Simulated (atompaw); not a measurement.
# Varying the PAW (atompaw) potential for Sb (Z = 51)

Base potential:

```json
{
  "Element": "antimony",
  "Generator": "atompaw 4.2.0.5",
  "Type": "PAW",
  "Functional": "PBE",
  "Relativity": "scalar-relativistic",
  "Frozen core": "[Kr] 4d10",
  "Valence charge": "5",
  "Reference configuration": "5s2 5p2 (charge +1)",
  "Partial waves": "5s (bound): rc 2.00 bohr; 5s channel at -0.1 Ry: rc 2.00 bohr; 5p (bound): rc 2.00 bohr; 5p channel at 3.65 Ry: rc 1.95 bohr; 5d channel at -0.05 Ry: rc 1.75 bohr",
  "Local potential": "ultrasoft scheme with l = 3 at -0.5 Ry, radius 1.35 bohr",
  "Core correction": "smooth core density matched at 1.10 bohr",
  "Augmentation charge": "sinc compensation charge, radius 1.50 bohr; PAW radius 2.00 bohr; waves and projectors: custom polynom2 7 10 vanderbiltortho"
}
```

All-electron outer shells of the reference configuration (PBE, scalar-relativistic, ld1.x):

```json
{"shell": "5s", "level (eV)": "-20.64", "outermost node (bohr)": "0.95", "outermost maximum (bohr)": "1.88"}
{"shell": "5p", "level (eV)": "-11.99", "outermost node (bohr)": "1.04", "outermost maximum (bohr)": "2.24"}
```

Cutoffs, loose and tight: the cutoffs (Ry, on a coarse ladder) from which the occupation-weighted sum of valence levels, in a spherical-Bessel basis at the reference potential, stays within 10 and 1 mRy of its value at 400 Ry. They see the waves, projectors and local potential, not the compensation charge or the core. A dash means not determined.

A true bound ghost makes a file unfit for plane-wave use even where its test errors are small: the radial tests pick states by their node count and pass the ghost by.

| change | outcome | cutoff, loose | cutoff, tight | bound ghosts |
| --- | --- | --- | --- | --- |
| base | generated | 15 Ry | 21 Ry | s, p, d |
| core correction smooth core density matched at 1.50 bohr | generated | 15 Ry | 21 Ry | s, p, d |
| added wave 5d channel at 2.2 Ry: rc 1.90 bohr | generated | 15 Ry | 21 Ry | s, p, d |
| augmentation sinc compensation charge, radius 1.50 bohr; PAW radius 2.00 bohr; waves and projectors: custom rrkj gramschmidtortho | failed: atompaw: The overlap operator has at least one negative eigenvalue! | – | – | – |
| augmentation sinc compensation charge, radius 1.58 bohr; PAW radius 2.00 bohr; waves and projectors: custom polynom2 7 10 vanderbiltortho | generated | 15 Ry | 21 Ry | s, p, d |
| local potential bessel scheme, radius 1.35 bohr | generated | 15 Ry | 18 Ry | s |
| added wave 5d channel at 1.25 Ry: rc 2.00 bohr | generated | 15 Ry | 21 Ry | s, p, d |
| wave 5d channel at -0.05 Ry: rc 1.75 bohr becomes 5d channel at -0.05 Ry: rc 1.66 bohr | generated | 15 Ry | 21 Ry | s, p, d |
| augmentation besselshape compensation charge, radius 1.50 bohr; PAW radius 2.00 bohr; waves and projectors: custom polynom2 7 10 vanderbiltortho | generated | 15 Ry | 21 Ry | s, p, d |
| wave 5s (bound): rc 2.00 bohr becomes 5s (bound): rc 1.26 bohr | failed: atompaw: The overlap operator has at least one negative eigenvalue! | – | – | – |

Task: What comes out with this change to the base: local potential ultrasoft scheme with l = 3 at -0.5 Ry, radius 1.72 bohr?

Result: outcome: generated; cutoff, loose: 15 Ry; cutoff, tight: 18 Ry; bound ghosts: s, p.

Task: What comes out with this change to the base: all radii scaled by about 0.88 (s 1.76, p 1.76, d 1.54 bohr); local potential ultrasoft scheme with l = 3 at -0.5 Ry, radius 1.20 bohr; augmentation sinc compensation charge, radius 1.32 bohr; PAW radius 1.76 bohr; waves and projectors: custom polynom2 7 10 vanderbiltortho; core correction smooth core density matched at 0.98 bohr?

Result: outcome: generated; cutoff, loose: 21 Ry; cutoff, tight: 25 Ry; bound ghosts: s, p, d.

Time and hardware: 12 timed runs behind this (2 unconverged or failed) lasted 1.8 to 3.6 s of wall time each (median 3.1 s), on one thread (processor not recorded).
